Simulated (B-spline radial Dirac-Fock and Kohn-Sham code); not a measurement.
# Atomic astatine: differential elastic cross section for electrons at 1 keV

Model: relativistic (Dirac) partial waves in the static field of the Dirac-Fock atom with Furness-McCarthy exchange, without polarisation or absorption potentials. Program: a B-spline atomic structure program.

Input of the calculation (task.json; shells as n, l, electrons):

```json
{"items": [{
  "Z": 85,
  "q": 0,
  "cfg": [[1, 0, 2], [2, 0, 2], [2, 1, 6], [3, 0, 2], [3, 1, 6], [3, 2, 10], [4, 0, 2], [4, 1, 6], [4, 2, 10], [4, 3, 14], [5, 0, 2], [5, 1, 6], [5, 2, 10], [6, 0, 2], [6, 1, 5]],
  "A": 210,
  "rrms": 5.5391,
  "do": "elastic",
  "energies": [[1000, 0]],
  "theta": [0, 1, 2, 3, 5, 7, 10, 15, 20, 25, 30, 40, 50, 60, 70, 80, 90, 100, 110, 120, 130, 140, 150, 160, 170, 180]
}]}
```

Launch: `python xray2_run.py task.json out`

| θ (°) | dσ/dΩ (a₀²/sr) | Sherman function |
| --- | --- | --- |
| 0 | 181 | 0.000 |
| 1 | 176 | 0.000 |
| 2 | 161 | 0.000 |
| 3 | 139 | 0.000 |
| 5 | 91.0 | 0.000 |
| 7 | 52.8 | -0.001 |
| 10 | 22.0 | -0.002 |
| 15 | 6.64 | -0.004 |
| 20 | 2.83 | -0.001 |
| 25 | 1.51 | 0.013 |
| 30 | 0.984 | 0.031 |
| 40 | 0.529 | 0.028 |
| 50 | 0.235 | -0.062 |
| 60 | 0.113 | -0.170 |
| 70 | 0.170 | 0.029 |
| 80 | 0.205 | 0.141 |
| 90 | 0.0978 | 0.276 |
| 100 | 0.00245 | 0.528 |
| 110 | 0.0988 | -0.245 |
| 120 | 0.286 | -0.106 |
| 130 | 0.297 | -0.065 |
| 140 | 0.107 | -0.079 |
| 150 | 0.0373 | -0.221 |
| 160 | 0.370 | -0.036 |
| 170 | 0.927 | -0.012 |
| 180 | 1.20 | 0.000 |

Problem. What integrated cross sections go with this distribution?

Solution. The total elastic cross section is 11.7 a₀², the first transport cross section 2.60 a₀² and the second, weighted with (3/2) sin²θ, 2.57 a₀². The mean deflection is ⟨1 − cos θ⟩ = 0.223, and 9.4 % of the collisions scatter beyond 90°.

On this grid of angles the cross section has minima near 60°, 100°, 150°, from interference among the few low partial waves with large phase shifts.
